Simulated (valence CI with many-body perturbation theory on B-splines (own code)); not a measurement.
## Ds77+: what each term of the Hamiltonian does

Computed by valence CI with perturbative core correlation (CI+MBPT): five valence electrons over a frozen Dirac-Fock core [Ar] 3d10, a basis of 9 s, 9 p, 8 d, 6 f, 3 g, 1 h functions for each j, with the one-electron correlation potential Σ1, the two-electron term Σ2, the three-electron term Σ3, Breit, model QED; selected CI, second order for the rest (own B-spline code, finite nucleus).

No measured spectrum was set against this ion. As an estimate, large intervals hold to a few tenths of a per cent, small ones and those within an open d or f shell to about a per cent. Among the levels kept, up to 600 cm⁻¹ of a level comes from second order outside the variational space, and about a tenth of that is noise between levels of different J, which matters for small intervals.

Each rung adds one term. CI alone is the Dirac-Coulomb CI over the frozen core; QED comes last and gives the full result, which names the levels. Energies are above (4s^2 4p1/2^2 4p3/2) J=3/2 on the same rung, in × 10³ cm⁻¹.

Levels are named by their leading jj configuration (3d3/2^4 stands for four electrons in 3d with j = 3/2), which in mixed levels can hold well under half, so a name can repeat and another be missing. Letters in brackets count levels of one name in rising energy.

| Level | CI alone | + Σ1 | + Σ2 | + Σ3 | + Breit | Full |
| --- | --- | --- | --- | --- | --- | --- |
| (4s^2 4p1/2^2 4d3/2) J=3/2 | 2367.6 | 2363.8 | 2361.0 | 2361.1 | 2359.5 | 2344.6 |
| (4s^2 4p1/2^2 4d5/2) J=5/2 | 3751.8 | 3750.4 | 3742.9 | 3742.8 | 3721.4 | 3709.1 |
| (4s^2 4p1/2^2 4f5/2) J=5/2 | 6266.0 | 6263.6 | 6256.0 | 6253.7 | 6223.9 | 6208.3 |
| (4s^2 4p1/2^2 4f7/2) J=7/2 | 6715.4 | 6714.8 | 6707.6 | 6704.9 | 6662.4 | 6648.1 |
| (4s^2 4p1/2 4p3/2^2) J=3/2 | 6846.7 | 6853.7 | 6860.1 | 6860.5 | 6786.4 | 6786.6 |
| (4s^2 4p1/2 4p3/2^2) J=5/2 | 6921.7 | 6928.6 | 6934.2 | 6934.2 | 6858.2 | 6858.4 |
| (4s^2 4p1/2 4p3/2^2) J=1/2 | 7015.9 | 7022.9 | 7027.7 | 7027.5 | 6954.4 | 6954.6 |
| (4s 4p1/2^2 4p3/2^2) J=5/2 | 8524.4 | 8528.9 | 8533.6 | 8534.5 | 8503.5 | 8459.4 |
| (4s 4p1/2^2 4p3/2^2) J=1/2 | 8742.1 | 8746.6 | 8747.6 | 8748.1 | 8718.5 | 8675.2 |
| (4s 4p1/2^2 4p3/2^2) J=3/2 | 8758.5 | 8762.9 | 8761.6 | 8762.1 | 8728.9 | 8687.3 |
| (4s^2 4p1/2 4p3/2 4d3/2) J=5/2 [a] | 9195.9 | 9199.1 | 9203.2 | 9203.8 | 9125.4 | 9110.6 |
| (4s^2 4p1/2 4p3/2 4d3/2) J=3/2 [a] | 9211.1 | 9214.3 | 9217.4 | 9218.0 | 9141.3 | 9126.2 |
| (4s^2 4p1/2 4p3/2 4d3/2) J=1/2 [a] | 9209.4 | 9212.5 | 9216.2 | 9216.9 | 9141.4 | 9126.7 |
| (4s^2 4p1/2 4p3/2 4d3/2) J=7/2 | 9275.9 | 9279.0 | 9282.7 | 9283.1 | 9202.2 | 9187.6 |
| (4s^2 4p1/2 4p3/2 4d3/2) J=5/2 [b] | 9495.2 | 9498.4 | 9492.7 | 9492.6 | 9414.8 | 9399.8 |
| (4s^2 4p1/2 4p3/2 4d3/2) J=3/2 [b] | 9533.2 | 9536.5 | 9527.1 | 9526.9 | 9453.1 | 9435.9 |
| (4s^2 4p1/2 4p3/2 4d3/2) J=1/2 [b] | 9540.2 | 9543.4 | 9535.8 | 9535.6 | 9461.3 | 9445.4 |
| (4s^2 4p1/2 4p3/2 4d5/2) J=7/2 [a] | 10461 | 10467 | 10470 | 10471 | 10375 | 10363 |
| (4s^2 4p1/2 4p3/2 4d5/2) J=9/2 | 10547 | 10552 | 10556 | 10556 | 10456 | 10444 |
| (4s^2 4p1/2 4p3/2 4d5/2) J=3/2 [a] | 10568 | 10574 | 10574 | 10574 | 10479 | 10467 |
| (4s^2 4p1/2 4p3/2 4d5/2) J=5/2 [a] | 10597 | 10603 | 10603 | 10603 | 10506 | 10494 |
| (4s^2 4p1/2 4p3/2 4d5/2) J=5/2 [b] | 10724 | 10730 | 10723 | 10723 | 10628 | 10616 |
| (4s^2 4p1/2 4p3/2 4d5/2) J=7/2 [b] | 10754 | 10760 | 10755 | 10755 | 10656 | 10644 |
| (4s^2 4p1/2 4p3/2 4d5/2) J=3/2 [b] | 10786 | 10791 | 10788 | 10788 | 10693 | 10681 |
| (4s^2 4p1/2 4p3/2 4d5/2) J=1/2 | 10800 | 10806 | 10802 | 10801 | 10708 | 10696 |
| (4s 4p1/2^2 4p3/2 4d3/2) J=5/2 [a] | 10863 | 10864 | 10867 | 10868 | 10837 | 10777 |
| (4s 4p1/2^2 4p3/2 4d3/2) J=3/2 [a] | 10869 | 10870 | 10872 | 10874 | 10843 | 10784 |
| (4s 4p1/2^2 4p3/2 4d3/2) J=1/2 [a] | 10874 | 10874 | 10877 | 10878 | 10850 | 10790 |
| (4s 4p1/2^2 4p3/2 4d3/2) J=7/2 | 10946 | 10946 | 10949 | 10950 | 10916 | 10856 |
| (4s 4p1/2^2 4p3/2 4d3/2) J=3/2 [b] | 11076 | 11076 | 11074 | 11075 | 11042 | 10984 |
| (4s 4p1/2^2 4p3/2 4d3/2) J=5/2 [b] | 11138 | 11139 | 11134 | 11135 | 11102 | 11043 |

(1) How does the ionisation energy move along the ladder, and which term matters most?

Results:

(1) CI alone 6287.6, + Σ1 6289.4, + Σ2 6290.3, + Σ3 6289.8, + Breit 6283.3, + QED 6281.8 eV. The largest step is Breit, -6.5 eV. NIST lists 6280 ± 120 eV (theoretical).

Timing: the run behind this took 4.2 min of wall time on one thread of Arm Neoverse V1. The host was shared, so the time is rough.
